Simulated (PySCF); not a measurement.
## Correlation energy of At (astatine, neutral)

[Xe] 4f14 5d10 6s2 6p5, 2P determinant. Computed with PySCF 2.14 in cc-pVTZ-PP with ECP60MDF, with a scalar-relativistic core potential. Frozen: 5s2 5p6 5d10; 7 electrons correlated.

MP2 pair energies summed by pair of shells (mhartree):

| pair | energy | share (%) |
| --- | --- | --- |
| 6p-6p | -61.53 | 62.4 |
| 6s-6p | -31.70 | 32.1 |
| 6s-6s | -5.40 | 5.5 |

Total MP2 correlation energy: -98.63 mhartree.

Same-spin part -22.63 and opposite-spin part -76.01 mhartree; SCS-MP2 scales them by 1/3 and 6/5 to -98.75 mhartree.

```json
{"level": "CCSD", "correlation energy (mhartree)": "-114.27"}
{"level": "(T)", "correlation energy (mhartree)": "-3.13"}
{"level": "CCSD(T)", "correlation energy (mhartree)": "-117.40"}
```

Diagnostics: T1 = 0.0060, D1 = 0.0169, largest double amplitude 0.040.

Spin-orbit coupling, absent here, splits the open shell strongly.

Cost of the coupled-cluster step: 0.71 s of wall time on 1 thread of Neoverse-N1 (shared host), for 7 correlated electrons.
